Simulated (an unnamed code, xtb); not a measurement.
## Relative energy of two isomers of C4H5ClOSi

Structure X: `O[Si]1(Cl)C=CC=C1`, a singlet. Structure Y: `OC1=C[Si@@H](Cl)C=C1`, a singlet. Both are isolated molecules in the gas phase, relaxed with PBE-D3(BJ)/def2-SVP; the shapes shown needn't be the lowest conformers.

X (Å):

```xyz
12

C    -1.8825    0.1945   -1.1849
C    -1.9751   -1.0241   -1.7780
C    -1.6479   -2.2214   -0.9450
C    -1.2771   -2.0030    0.3437
Cl   -2.7890    0.3561    2.0074
O     0.0771    0.6609    0.9358
Si   -1.3464   -0.1392    0.5751
H     0.4265    0.5125    1.8322
H    -2.1005    1.1378   -1.7034
H    -2.2766   -1.1684   -2.8299
H    -1.7243   -3.2259   -1.3962
H    -1.0325   -2.8152    1.0422
```

Y (Å):

```
atom    x (Å)    y (Å)    z (Å)
   C  -1.5965  -1.0061   0.8041
   C  -1.0224   0.1363   0.3171
   C  -1.9447  -1.6911  -1.4947
   C  -2.1014  -2.0055  -0.1859
  Cl   0.7097   0.0031  -2.5186
   O  -1.7766  -1.3696   2.0948
  Si  -1.1348   0.0119  -1.5314
   H  -1.4125  -0.6659   2.6661
   H  -0.6185   0.9322   0.9582
   H  -1.9600   1.0681  -2.2081
   H  -2.2719  -2.3487  -2.3122
   H  -2.5639  -2.9294   0.2010
```

Quicker runs give these differences E(Y) − E(X): GFN2-xTB +18.6 kcal/mol; HF/STO-3G +10.0 kcal/mol (at GFN2-xTB geometries); r2SCAN-D4/def2-SVP +25.8 kcal/mol (at GFN2-xTB geometries).

Task: Estimate E(Y) − E(X) at the level CCSD(T)/def2-SVP + ΔMP2/def2-TZVPP.

Result: Calculated at CCSD(T)/def2-SVP + ΔMP2/def2-TZVPP: E(Y) − E(X) = +33.2 kcal/mol, so structure X lies lower.

Level by level:

| level | geometry | E(Y) − E(X) (kcal/mol) | departure from the last row (kcal/mol) | job, with rough time for the two |
| --- | --- | --- | --- | --- |
| GFN2-xTB | GFN2-xTB | +18.6 | −14.7 | optimisation |
| HF/STO-3G | GFN2-xTB | +10.0 | −23.3 | single point, 0.4 s |
| r2SCAN-D4/def2-SVP | GFN2-xTB | +25.8 | −7.5 | single point, 3.1 s |
| PBE-D3(BJ)/def2-SVP | PBE-D3(BJ)/def2-SVP | +23.7 | −9.6 | optimisation, 22 s |
| HF/def2-SVP | PBE-D3(BJ)/def2-SVP | +28.7 | −4.5 | part of the CCSD(T) run |
| MP2/def2-SVP | PBE-D3(BJ)/def2-SVP | +29.2 | −4.0 | part of the CCSD(T) run |
| CCSD(T)/def2-SVP | PBE-D3(BJ)/def2-SVP | +28.2 | −5.1 | single point |
| CCSD(T)/def2-SVP + ΔMP2/def2-TZVPP | PBE-D3(BJ)/def2-SVP | +33.2 |  | single point, 39 s |

As drawn, Y has 1 C–O, 1 Si–H in place of 1 O–Si, 1 C–H.

The levels shown agree on the order. The largest departure from CCSD(T)/def2-SVP + ΔMP2/def2-TZVPP is that of HF/STO-3G, 23.3 kcal/mol. The last row adds to CCSD(T) the change of the MP2 difference between the two basis sets, here +5.1 kcal/mol, a large step that makes the value less sure.

With thermal terms from frequencies at re-optimised GFN2-xTB minima (ideal gas, soft modes damped towards free rotors, one conformer each, 298.15 K, 1 atm): the zero-point term adds −0.9 kcal/mol; ΔH is +32.0 and ΔG +32.7 kcal/mol.

The correlated steps freeze 15 core orbitals. Mirror images aren't counted in ΔG. Programs: unnamed code, xtb 6.7.1; the last row on 2 threads of Intel(R) Xeon(R) 6975P-C (Granite Rapids) on a shared host.
